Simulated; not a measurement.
Ne III, 8 electrons, occupied as [He] 2s2 2p4. Method: non-relativistic Kohn-Sham, r2SCAN, spin-polarised, spherical densities, point nucleus; open shells are filled with parallel spins first; meta-GGA in the generalised Kohn-Sham scheme; computed with a radial shooting solver on a logarithmic mesh with Libxc functionals.

Local quantities along the radius. ELF = 1/(1 + alpha^2) is the electron localisation function; alpha = (tau - tau_W)/tau_unif compares the Pauli kinetic energy density with that of the uniform gas (summed over spins); -r V(r) is the screened charge that the Kohn-Sham potential of spin up presents (atomic units); r v_xc is r times the local exchange-correlation potential of spin up (hartree bohr, multiplicative part alone).

r (bohr)	ELF	alpha	-r V(r)	r v_xc
0.007543	1.000	0.004897	9.882	-0.1023
0.009213	1.000	0.005122	9.848	-0.1173
0.01134	1.000	0.005426	9.805	-0.1358
0.01385	1.000	0.005809	9.754	-0.1570
0.01706	1.000	0.006338	9.689	-0.1830
0.02083	1.000	0.007027	9.612	-0.2122
0.02565	1.000	0.008021	9.513	-0.2472
0.03133	1.000	0.009382	9.398	-0.2856
0.03858	1.000	0.01147	9.252	-0.3303
0.04712	1.000	0.01456	9.085	-0.3773
0.05801	1.000	0.01977	8.878	-0.4292
0.07085	0.999	0.02839	8.647	-0.4806
0.08724	0.998	0.04508	8.372	-0.5338
0.1066	0.994	0.07753	8.078	-0.5850
0.1312	0.977	0.1528	7.749	-0.6423
0.1602	0.903	0.3275	7.388	-0.6743
0.1973	0.623	0.7774	6.771	-0.4927
0.241	0.267	1.658	6.333	-0.5020
0.2967	0.149	2.389	5.896	-0.5710
0.3624	0.234	1.810	5.436	-0.6400
0.4461	0.529	0.9431	5.058	-0.8468
0.5449	0.764	0.5551	4.571	-0.9273
0.6709	0.854	0.4132	4.074	-0.9762
0.8195	0.872	0.3840	3.665	-1.002
1.009	0.846	0.4271	3.308	-0.9699
1.232	0.761	0.5609	3.034	-0.8858
1.517	0.553	0.8996	2.690	-0.6393
1.853	0.248	1.744	2.185	-0.1709
2.282	0.049	4.421	2.112	-0.1096
2.787	0.005	13.87	2.127	-0.1265

On this mesh the ELF has minima near r = 0.30 bohr, which separate the shells, and maxima near 0.82 (0.87).

Cost: the calculation behind this took 0.06 s (wall time) on one thread (processor not recorded).
